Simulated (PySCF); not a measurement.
Identify the unknown among the candidates.

All candidates are C2H10OSi3.

| technique | computed result |
| --- | --- |
| NMR, other nuclei | isotropic shieldings of nuclei other than C and H, by class: 291 (1 O), 332 (1 Si), 427 (1 Si), 475 (1 Si) ppm [GIAO PBE0/pcSseg-1] |
| Dipole | 1.48 D [CAM-B3LYP/def2-SVPD] |
| UV, first state | lowest singlet excitation: 6.28 eV (198 nm, f = 0.002) [TDDFT CAM-B3LYP/def2-SVPD] |
| UV, strongest line | among the 8 lowest singlet transitions: S6 at 7.47 eV (166 nm, f = 0.042) [TDDFT CAM-B3LYP/def2-SVPD] |
| Rotational structure | rotational constants A, B, C: 2.902, 1.121, 1.035 GHz [GFN2-xTB] |
| 13C NMR | chemical shifts (computed TMS as zero) by class: 76.0 (1 C), 12.7 (1 C) ppm [GIAO PBE0/pcSseg-1] |
| 1H NMR | chemical shifts (computed TMS as zero) by class: 5.96 (1 H), 5.77 (1 H), 5.18 (1 H), 4.74 (1 H), 4.18 (1 H), 4.04 (1 H), 3.62 (3 H), 2.40 (1 H) ppm [GIAO PBE0/pcSseg-1] |
| Polarisability | 104.5 au [CAM-B3LYP/def2-SVPD] |
| Triplet | lowest triplet excitation (Tamm–Dancoff): 5.96 eV [TDA CAM-B3LYP/def2-SVPD] |

Gas-phase values; electronic properties from PySCF, density fitting. Levels stand in brackets. One conformer (not necessarily the lowest) at the GFN2-xTB geometry, without solvent, vibrations or thermal averaging. GFN2-xTB frequencies show an imaginary mode (39i cm⁻¹), so this geometry is no minimum at that level. NMR values are class means; diastereotopic atoms form classes of their own.

Question: Which candidate is it?
A. `[SiH3][SiH2][C@@H]1CO[SiH2]1`
B. `C[C@H]1[SiH2][Si@H](O)[SiH2]1`
C. `O=CC([SiH3])([SiH3])[SiH3]`
D. `CC(=O)[SiH]([SiH3])[SiH3]`

Answer: A. It is `[SiH3][SiH2][C@@H]1CO[SiH2]1`. Numbering: `[SiH3:1][SiH2:2][C@@H:3]1[CH2:4][O:5][SiH2:6]1`. Its formula, C2H10OSi3, gives 1 degree of unsaturation: 1 ring and 0 π bonds in the structure found. 2 carbons fall into 2 classes; from least to most shielded: ring sp3 carbon bound to oxygen [C4] (76.0 ppm), ring sp3 carbon bound to silicon [C3] (12.7 ppm). Hydrogen classes from least to most shielded: 1 H on an oxygen-bound silicon, Si6 (5.96 ppm), 1 H on an oxygen-bound silicon, Si6 (5.77 ppm), 1 H on an sp3 carbon bound to oxygen, C4 (5.18 ppm), 1 H on an sp3 carbon bound to oxygen, C4 (4.74 ppm), 1 H on an SiH2 silicon, Si2 (4.18 ppm), 1 H on an SiH2 silicon, Si2 (4.04 ppm), 3 H on an SiH3 silicon, Si1 (3.62 ppm), 1 H on an sp3 carbon bound to silicon, C3 (2.40 ppm). The other shieldings belong to: 291 ppm, silyl ether oxygen [O5]; 332 ppm, oxygen-bound silicon [Si6]; 427 ppm, SiH2 silicon [Si2]; 475 ppm, SiH3 silicon [Si1]. The optimised geometry has point group C1 and is an asymmetric top.

The others, at the same levels:
- `CC(=O)[SiH]([SiH3])[SiH3]` fails: its computed lowest singlet excitation is 3.53 eV (351 nm, f = 0.002) (against 6.28 eV), lowest triplet excitation (Tamm–Dancoff) is 2.91 eV (against 5.96 eV) and strongest line among the 8 lowest singlet transitions is S6 at 6.74 eV (184 nm, f = 0.245) (against S6 at 7.47 eV).
- `O=CC([SiH3])([SiH3])[SiH3]` fails: its computed 13C shifts are 208.0 (1 C), 26.0 (1 C) ppm, 1H shifts are 9.67 (1 H), 4.06 (9 H) ppm and rotational constant A is 1.813 GHz (against 2.902 GHz).
- `C[C@H]1[SiH2][Si@H](O)[SiH2]1` fails: its computed 13C shifts are 21.3 (1 C), 0.5 (1 C) ppm, 1H shifts are 6.46 (1 H), 4.79 (2 H), 4.25 (2 H), 1.32 (3 H), 1.11 (1 H), 0.42 (1 H) ppm and rotational constant A is 2.711 GHz (against 2.902 GHz).

Each candidate is one conformer, not necessarily the lowest. The conformers computed, where there is a choice (atom-mapped SMILES and torsion angles):
- `[SiH3:1][SiH2:2][C@@H:3]1[CH2:4][O:5][SiH2:6]1`: Si1–Si2–C3–C4 47°
- `[CH3:1][C:2](=[O:3])[SiH:4]([SiH3:5])[SiH3:6]`: C1–C2–Si4–Si5 -117°
- `[O:1]=[CH:2][C:3]([SiH3:4])([SiH3:5])[SiH3:6]`: O1–C2–C3–Si4 -120°
- `[CH3:1][C@H:2]1[SiH2:3][Si@H:4]([OH:5])[SiH2:6]1`: H–O5–Si4–Si3 -48°

Wall-clock times with 16 atoms in the input: PBE0/pcSseg-1 NMR shielding (3 runs), 26 to 33 s each; TDDFT CAM-B3LYP/def2-SVPD (2 runs), 52 to 60 s each; TDDFT B3LYP/def2-SVPD (2 runs), 41 to 75 s each. They ran on one thread of various Arm Neoverse and Intel Xeon processors. This isn't a like-for-like benchmark. The hosts were shared with other jobs.
